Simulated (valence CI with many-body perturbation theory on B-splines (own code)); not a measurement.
## Pa9+: calculated level list

Calculated by valence CI with perturbative core correlation (CI+MBPT): four valence electrons over a frozen Dirac-Fock core [Xe] 4f14 5d10, a basis of 8 s, 8 p, 9 d, 9 f, 6 g, 3 h, 2 i functions for each j, with the one-electron correlation potential Σ1, the two-electron term Σ2, the three-electron term Σ3, Breit, model QED; selected CI, second order for the rest, scaled by the run's own slope (own B-spline code, finite nucleus).

No measured levels were compared; by estimate levels hold to about 250 cm⁻¹ or 0.2 % of their energy and the worst to 1 %, as in measured heavy ions of charge 2 to 7; those with d or f electrons hold less well. Core correlation moves these levels by up to 18000 cm⁻¹, and in measured spectra 5 to 20 % of such shifts remained as error; rates that hang on mixing are uncertain with them.

Levels 46 to 69 of 69, with energies above the lowest level, (6s^2 6p1/2^2) J=0. "Leading %" is the weight of the configuration and term that name the level; weights of strongly mixed levels are sums over their largest components and can fall short. In the jj column 3d3/2^4 stands for four electrons in 3d with j = 3/2.

| No. | Configuration | Term | J | E (eV) | Leading % | Leading jj | g |
| --- | --- | --- | --- | --- | --- | --- | --- |
| 46 | 5f 6s 6p2 | 5G° | 3 | 48.138 | 45 | 5f5/2 6s 6p1/2 6p3/2 (92 %) | 1.072 |
| 47 | 5f2 6s2 | 1S | 0 | 48.321 | 92 | 5f7/2^2 6s^2 (74 %) |  |
| 48 | 5f 6s 6p2 | 5F° | 2 | 48.441 | 34 | 5f5/2 6s 6p1/2 6p3/2 (93 %) | 0.969 |
| 49 | 5f 6s 6p2 | 5G° | 4 | 48.450 | 62 | 5f5/2 6s 6p1/2 6p3/2 (65 %) | 1.193 |
| 50 | 5f 6s 6p2 | 5F° | 1 | 48.813 | 74 | 5f5/2 6s 6p1/2 6p3/2 (97 %) | 0.250 |
| 51 | 5f 6s 6p2 | 5G° | 5 | 49.208 | 62 | 5f7/2 6s 6p1/2 6p3/2 (88 %) | 1.280 |
| 52 | 5f 6s 6p2 | 3G° | 4 | 49.717 | 43 | 5f5/2 6s 6p1/2 6p3/2 (52 %) | 1.206 |
| 53 | 5f 6s 6p2 | 5D° | 3 | 49.774 | 36 | 5f7/2 6s 6p1/2 6p3/2 (82 %) | 1.196 |
| 54 | 5f 6s 6p2 | 3G° | 5 | 50.184 | 44 | 5f5/2 6s 6p1/2 6p3/2 (51 %) | 1.236 |
| 55 | 5f 6s 6p2 | 3F° | 3 | 50.383 | 36 | 5f5/2 6s 6p1/2 6p3/2 (72 %) | 1.160 |
| 56 | 5f 6s 6p2 | 3F° | 2 | 50.409 | 23 | 5f5/2 6s 6p1/2 6p3/2 (80 %) | 1.064 |
| 57 | 5f 6s 6p2 | 5D° | 1 | 50.713 | 40 | 5f5/2 6s 6p1/2 6p3/2 (79 %) | 1.175 |
| 58 | 5f 6s 6p2 | 5D° | 0 | 50.790 | 48 | 5f5/2 6s 6p1/2 6p3/2 (80 %) |  |
| 59 | 5f 6s 6p2 | 3D° | 2 | 50.835 | 31 | 5f7/2 6s 6p1/2 6p3/2 (74 %) | 1.138 |
| 60 | 5f 6s 6p2 | 3G° | 4 | 50.982 | 41 | 5f7/2 6s 6p1/2 6p3/2 (50 %) | 1.169 |
| 61 | 5f 6s 6p2 | 5G° | 6 | 51.010 | 52 | 5f7/2 6s 6p1/2 6p3/2 (92 %) | 1.254 |
| 62 | 5f 6s 6p2 | 3G° | 3 | 51.508 | 44 | 5f5/2 6s 6p1/2 6p3/2 (45 %) | 1.023 |
| 63 | 5f 6s 6p2 | 3F° | 4 | 51.797 | 53 | 5f7/2 6s 6p1/2 6p3/2 (68 %) | 1.159 |
| 64 | 5f 6s 6p2 | 3G° | 5 | 52.291 | 57 | 5f7/2 6s 6p1/2 6p3/2 (62 %) | 1.145 |
| 65 | 5f 6s 6p2 | 3F° | 2 | 52.403 | 44 | 5f7/2 6s 6p1/2 6p3/2 (44 %) | 0.906 |
| 66 | 5f 6s 6p2 | 3H° | 4 | 52.510 | 40 | 5f5/2 6s 6p1/2 6p3/2 (76 %) | 0.975 |
| 67 | 6s2 6p 6d | 3P° | 2 | 52.564 | 24 | 6s^2 6p3/2 6d5/2 (34 %) | 1.298 |
| 68 | 5f 6s 6p2 | 3D° | 1 | 52.839 | 27 | 5f7/2 6s 6p1/2 6p3/2 (47 %) | 0.967 |
| 69 | 5f 6s 6p2 | 1F° | 3 | 52.961 | 24 | 6s^2 6p3/2 6d3/2 (42 %) | 1.060 |

Where two levels of one J and parity lie close, their mixing, g and order are uncertain.

The calculation behind this took 7.7 min (wall time) on one thread of Intel Xeon at 2.3 GHz. The host was shared, so the time is rough.
